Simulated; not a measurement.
Values are calculated unless marked as measured or tabulated.
All-electron atom: Mt I in [Rn] 5f14 6d7 7s2 (a chosen configuration; the ground configuration is not known).

Code: a radial shooting solver on a logarithmic mesh with Libxc functionals. Model: scalar-relativistic Kohn-Sham, r2SCAN, spin-polarised, spherical densities, finite nucleus; open shells are filled with parallel spins first (spin-orbit coupling, left out, can overturn this in heavy ions); meta-GGA in the generalised Kohn-Sham scheme; Fermi nuclear charge, rms radius 6.02 fm (estimated from 0.836 A^(1/3) + 0.57 fm).

Energy parts (eV):
total: -1186278.51
kinetic: 1534498.86
electron-nucleus: -3129744.25
Hartree: 426582.65
exchange-correlation: -17615.77

Orbitals (lengths in bohr, moments of r in powers of bohr; <r^-3> diverges for s and p1/2; r(max) is where P^2 peaks; r(90%) holds 90 % of the orbital's charge):
[
 {"orbital": "1s up", "occ.": "1", "eigenvalue (eV)": "-178650.0", "<r^-3>": "-", "<r>": "0.01033", "r(90%)": "0.0196", "r(max)": "0.005667"},
 {"orbital": "1s down", "occ.": "1", "eigenvalue (eV)": "-178650.0", "<r^-3>": "-", "<r>": "0.01033", "r(90%)": "0.0196", "r(max)": "0.005667"},
 {"orbital": "2s up", "occ.": "1", "eigenvalue (eV)": "-35923.42", "<r^-3>": "-", "<r>": "0.04334", "r(90%)": "0.0685", "r(max)": "0.03617"},
 {"orbital": "2s down", "occ.": "1", "eigenvalue (eV)": "-35923.29", "<r^-3>": "-", "<r>": "0.04334", "r(90%)": "0.0685", "r(max)": "0.03617"},
 {"orbital": "2p up", "occ.": "3", "eigenvalue (eV)": "-27510.26", "<r^-3>": "101900", "<r>": "0.04306", "r(90%)": "0.0709", "r(max)": "0.03305"},
 {"orbital": "2p down", "occ.": "3", "eigenvalue (eV)": "-27510.14", "<r^-3>": "101900", "<r>": "0.04306", "r(90%)": "0.0709", "r(max)": "0.03305"},
 {"orbital": "3s up", "occ.": "1", "eigenvalue (eV)": "-9568.126", "<r^-3>": "-", "<r>": "0.1128", "r(90%)": "0.166", "r(max)": "0.1042"},
 {"orbital": "3s down", "occ.": "1", "eigenvalue (eV)": "-9568.108", "<r^-3>": "-", "<r>": "0.1128", "r(90%)": "0.166", "r(max)": "0.1042"},
 {"orbital": "3p up", "occ.": "3", "eigenvalue (eV)": "-7308.790", "<r^-3>": "26540", "<r>": "0.1216", "r(90%)": "0.182", "r(max)": "0.1118"},
 {"orbital": "3p down", "occ.": "3", "eigenvalue (eV)": "-7308.768", "<r^-3>": "26540", "<r>": "0.1216", "r(90%)": "0.182", "r(max)": "0.1118"},
 {"orbital": "3d up", "occ.": "5", "eigenvalue (eV)": "-5851.301", "<r^-3>": "2419", "<r>": "0.1120", "r(90%)": "0.173", "r(max)": "0.09258"},
 {"orbital": "3d down", "occ.": "5", "eigenvalue (eV)": "-5851.227", "<r^-3>": "2419", "<r>": "0.1120", "r(90%)": "0.173", "r(max)": "0.09258"},
 {"orbital": "4s up", "occ.": "1", "eigenvalue (eV)": "-2694.471", "<r^-3>": "-", "<r>": "0.2409", "r(90%)": "0.344", "r(max)": "0.2311"},
 {"orbital": "4s down", "occ.": "1", "eigenvalue (eV)": "-2694.389", "<r^-3>": "-", "<r>": "0.2409", "r(90%)": "0.344", "r(max)": "0.2311"},
 {"orbital": "4p up", "occ.": "3", "eigenvalue (eV)": "-1961.081", "<r^-3>": "7619", "<r>": "0.2679", "r(90%)": "0.386", "r(max)": "0.2561"},
 {"orbital": "4p down", "occ.": "3", "eigenvalue (eV)": "-1961.027", "<r^-3>": "7618", "<r>": "0.2679", "r(90%)": "0.386", "r(max)": "0.2561"},
 {"orbital": "4d up", "occ.": "5", "eigenvalue (eV)": "-1403.533", "<r^-3>": "652.8", "<r>": "0.2768", "r(90%)": "0.407", "r(max)": "0.2588"},
 {"orbital": "4d down", "occ.": "5", "eigenvalue (eV)": "-1403.455", "<r^-3>": "652.8", "<r>": "0.2768", "r(90%)": "0.407", "r(max)": "0.2588"},
 {"orbital": "4f up", "occ.": "7", "eigenvalue (eV)": "-874.7264", "<r^-3>": "152.5", "<r>": "0.2640", "r(90%)": "0.402", "r(max)": "0.2192"},
 {"orbital": "4f down", "occ.": "7", "eigenvalue (eV)": "-874.6418", "<r^-3>": "152.5", "<r>": "0.2640", "r(90%)": "0.402", "r(max)": "0.2192"},
 {"orbital": "5s up", "occ.": "1", "eigenvalue (eV)": "-675.7496", "<r^-3>": "-", "<r>": "0.4802", "r(90%)": "0.675", "r(max)": "0.4637"},
 {"orbital": "5s down", "occ.": "1", "eigenvalue (eV)": "-675.4863", "<r^-3>": "-", "<r>": "0.4802", "r(90%)": "0.675", "r(max)": "0.4637"},
 {"orbital": "5p up", "occ.": "3", "eigenvalue (eV)": "-435.7488", "<r^-3>": "2094", "<r>": "0.5516", "r(90%)": "0.780", "r(max)": "0.5269"},
 {"orbital": "5p down", "occ.": "3", "eigenvalue (eV)": "-435.5381", "<r^-3>": "2093", "<r>": "0.5517", "r(90%)": "0.781", "r(max)": "0.5270"},
 {"orbital": "5d up", "occ.": "5", "eigenvalue (eV)": "-235.3645", "<r^-3>": "157.4", "<r>": "0.6253", "r(90%)": "0.902", "r(max)": "0.5806"},
 {"orbital": "5d down", "occ.": "5", "eigenvalue (eV)": "-235.1937", "<r^-3>": "157.3", "<r>": "0.6252", "r(90%)": "0.902", "r(max)": "0.5807"},
 {"orbital": "5f up", "occ.": "7", "eigenvalue (eV)": "-50.9333", "<r^-3>": "25.26", "<r>": "0.7765", "r(90%)": "1.18", "r(max)": "0.6532"},
 {"orbital": "5f down", "occ.": "7", "eigenvalue (eV)": "-50.5803", "<r^-3>": "25.39", "<r>": "0.7732", "r(90%)": "1.18", "r(max)": "0.6530"},
 {"orbital": "6s up", "occ.": "1", "eigenvalue (eV)": "-114.0258", "<r^-3>": "-", "<r>": "1.005", "r(90%)": "1.42", "r(max)": "0.9350"},
 {"orbital": "6s down", "occ.": "1", "eigenvalue (eV)": "-113.2580", "<r^-3>": "-", "<r>": "1.0000", "r(90%)": "1.41", "r(max)": "0.9331"},
 {"orbital": "6p up", "occ.": "3", "eigenvalue (eV)": "-52.6188", "<r^-3>": "378.0", "<r>": "1.268", "r(90%)": "1.82", "r(max)": "1.137"},
 {"orbital": "6p down", "occ.": "3", "eigenvalue (eV)": "-50.8710", "<r^-3>": "389.3", "<r>": "1.256", "r(90%)": "1.80", "r(max)": "1.131"},
 {"orbital": "6d up", "occ.": "5", "eigenvalue (eV)": "-6.9892", "<r^-3>": "14.17", "<r>": "1.948", "r(90%)": "3.00", "r(max)": "1.533"},
 {"orbital": "6d down", "occ.": "2", "eigenvalue (eV)": "-4.8363", "<r^-3>": "13.68", "<r>": "2.025", "r(90%)": "3.19", "r(max)": "1.527"},
 {"orbital": "7s up", "occ.": "1", "eigenvalue (eV)": "-9.0461", "<r^-3>": "-", "<r>": "2.624", "r(90%)": "3.84", "r(max)": "2.251"},
 {"orbital": "7s down", "occ.": "1", "eigenvalue (eV)": "-7.5037", "<r^-3>": "-", "<r>": "2.765", "r(90%)": "4.09", "r(max)": "2.323"}
]

The highest occupied level is 6d down at -4.836 eV. The density falls to 0.001 e/bohr^3 at r = 4.52 bohr. The spin density at the nucleus is 61.8 e/bohr^3 (1s 0.6, 2s -10.6, 3s 5.8, 4s 12.1, 5s -0.4, 6s -146.2, 7s 200.6). The electron density at the nucleus is 3.074e+07 e/bohr^3 (large components only). Summed over all electrons, <r^2> = 81.38 bohr^2, which gives a Langevin (diamagnetic) susceptibility term of -64.5 x 10^-6 cm^3/mol. Spin moment in Bohr magnetons: 3.

Timing: the calculation behind this took 0.34 s of wall time on one thread (processor not recorded).
